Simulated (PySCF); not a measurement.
Species: C7H11FSi.
Atom-mapped SMILES: `[CH3:1][CH2:2][Si@H:3]1[CH:4]=[CH:5][CH:6]=[C:7]1[CH2:8][F:9]` (hydrogens: H10, H11, H12 on C1; H13, H14 on C2; H15 on Si3; H16 on C4; H17 on C5; H18 on C6; H19, H20 on C8)

The same species was optimised twice, with GFN2-xTB and with PBE0-D3(BJ)/def2-SVP (PySCF), and the same property calculations (PySCF, gas phase) were run on both structures.

```json
{"coordinate": "C5–C6 (Å)", "GFN2-xTB": "1.453", "PBE0-D3(BJ)/def2-SVP": "1.478", "change": "+0.025"}
{"coordinate": "C2–Si3 (Å)", "GFN2-xTB": "1.902", "PBE0-D3(BJ)/def2-SVP": "1.882", "change": "-0.020"}
{"coordinate": "C4=C5 (Å)", "GFN2-xTB": "1.339", "PBE0-D3(BJ)/def2-SVP": "1.351", "change": "+0.012"}
{"coordinate": "Si3–C4 (Å)", "GFN2-xTB": "1.888", "PBE0-D3(BJ)/def2-SVP": "1.876", "change": "-0.012"}
{"coordinate": "C6=C7 (Å)", "GFN2-xTB": "1.339", "PBE0-D3(BJ)/def2-SVP": "1.351", "change": "+0.012"}
{"coordinate": "Si3–C7 (Å)", "GFN2-xTB": "1.897", "PBE0-D3(BJ)/def2-SVP": "1.887", "change": "-0.010"}
{"coordinate": "C1–C2 (Å)", "GFN2-xTB": "1.524", "PBE0-D3(BJ)/def2-SVP": "1.526", "change": "+0.002"}
{"coordinate": "C7–C8 (Å)", "GFN2-xTB": "1.485", "PBE0-D3(BJ)/def2-SVP": "1.485", "change": "0.000"}
{"coordinate": "C4–Si3–C7 (°)", "GFN2-xTB": "88.6", "PBE0-D3(BJ)/def2-SVP": "92.0", "change": "+3.4"}
{"coordinate": "Si3–C7–C6 (°)", "GFN2-xTB": "109.4", "PBE0-D3(BJ)/def2-SVP": "106.9", "change": "-2.5"}
{"coordinate": "Si3–C4–C5 (°)", "GFN2-xTB": "109.3", "PBE0-D3(BJ)/def2-SVP": "107.0", "change": "-2.3"}
{"coordinate": "C1–C2–Si3 (°)", "GFN2-xTB": "112.2", "PBE0-D3(BJ)/def2-SVP": "114.1", "change": "+1.9"}
{"coordinate": "C6–C7–C8 (°)", "GFN2-xTB": "124.8", "PBE0-D3(BJ)/def2-SVP": "126.3", "change": "+1.5"}
{"coordinate": "C2–Si3–C7 (°)", "GFN2-xTB": "112.9", "PBE0-D3(BJ)/def2-SVP": "114.1", "change": "+1.2"}
{"coordinate": "Si3–C7–C8 (°)", "GFN2-xTB": "125.8", "PBE0-D3(BJ)/def2-SVP": "126.8", "change": "+1.0"}
{"coordinate": "C5–C6–C7 (°)", "GFN2-xTB": "116.1", "PBE0-D3(BJ)/def2-SVP": "116.8", "change": "+0.7"}
{"coordinate": "C1–C2–Si3–C4 (°)", "GFN2-xTB": "75", "PBE0-D3(BJ)/def2-SVP": "71", "change": "-4"}
{"coordinate": "C6–C7–C8–F9 (°)", "GFN2-xTB": "-178", "PBE0-D3(BJ)/def2-SVP": "153", "change": "-29"}
```

Rotational constants: A = 1572, B = 1223, C = 744.7 MHz (GFN2-xTB) against A = 1563, B = 1234, C = 740.2 MHz (PBE0-D3(BJ)/def2-SVP). Point groups within 0.08 Å: C1 and C1. End groups have turned between the structures, so F9, H19, H20 are left out of the comparison.

On the GFN2-xTB structure: HOMO (eV) -6.48 [PBE0/pcSseg-1]; LUMO (eV) -1.48 [PBE0/pcSseg-1]; dipole (D) 1.38 [PBE0/pcSseg-1]; GIAO shielding of C1 (ppm) 174.7 [PBE0/pcSseg-1]; GIAO shielding of C2 (ppm) 178.5 [PBE0/pcSseg-1]; GIAO shielding of Si3 (ppm) 363.8 [PBE0/pcSseg-1]; GIAO shielding of C4 (ppm) 51.9 [PBE0/pcSseg-1]; GIAO shielding of C5 (ppm) 32.0 [PBE0/pcSseg-1]; GIAO shielding of C6 (ppm) 45.7 [PBE0/pcSseg-1]; GIAO shielding of C7 (ppm) 27.8 [PBE0/pcSseg-1]; GIAO shielding of C8 (ppm) 98.1 [PBE0/pcSseg-1].

Q: What do these properties become on the PBE0-D3(BJ)/def2-SVP structure?

A: 
| property | level | on GFN2-xTB | on PBE0-D3(BJ)/def2-SVP | change |
| --- | --- | --- | --- | --- |
| HOMO (eV) | PBE0/pcSseg-1 | -6.48 | -6.65 | -0.17 |
| LUMO (eV) | PBE0/pcSseg-1 | -1.48 | -1.57 | -0.09 |
| dipole (D) | PBE0/pcSseg-1 | 1.38 | 1.35 | -0.03 |
| energy, GFN2-xTB geometry as zero (kcal/mol) | PBE0/pcSseg-1 | 0.0 | -2.1 | -2.1 |
| GIAO shielding of C1 (ppm) | PBE0/pcSseg-1 | 174.7 | 173.1 | -1.6 |
| GIAO shielding of C2 (ppm) | PBE0/pcSseg-1 | 178.5 | 177.7 | -0.8 |
| GIAO shielding of Si3 (ppm) | PBE0/pcSseg-1 | 363.8 | 360.5 | -3.3 |
| GIAO shielding of C4 (ppm) | PBE0/pcSseg-1 | 51.9 | 47.0 | -4.9 |
| GIAO shielding of C5 (ppm) | PBE0/pcSseg-1 | 32.0 | 28.4 | -3.6 |
| GIAO shielding of C6 (ppm) | PBE0/pcSseg-1 | 45.7 | 40.2 | -5.5 |
| GIAO shielding of C7 (ppm) | PBE0/pcSseg-1 | 27.8 | 29.9 | +2.1 |
| GIAO shielding of C8 (ppm) | PBE0/pcSseg-1 | 98.1 | 97.7 | -0.4 |

The heavy atoms differ by 0.156 Å rms after alignment. Among the bonds compared C5–C6 changes most (+0.025 Å). Changes are differences of the printed values. Neither structure is proved a minimum here.

Shape of the structure used: `[CH3:1][CH2:2][Si@H:3]1[CH:4]=[CH:5][CH:6]=[C:7]1[CH2:8][F:9]`: C1–C2–Si3–C4 71°, C6–C7–C8–F9 153°.

Wall-clock times with 20 atoms in the input: PBE0/pcSseg-1 NMR shielding (2 runs), 69 to 75 s each; PBE0-D3(BJ)/def2-SVP geometry optimisation, 7.1 min. They ran on one thread of Arm Neoverse N1. The times give a sense of scale, and aren't a controlled comparison. The hosts were shared, so the times are rough.
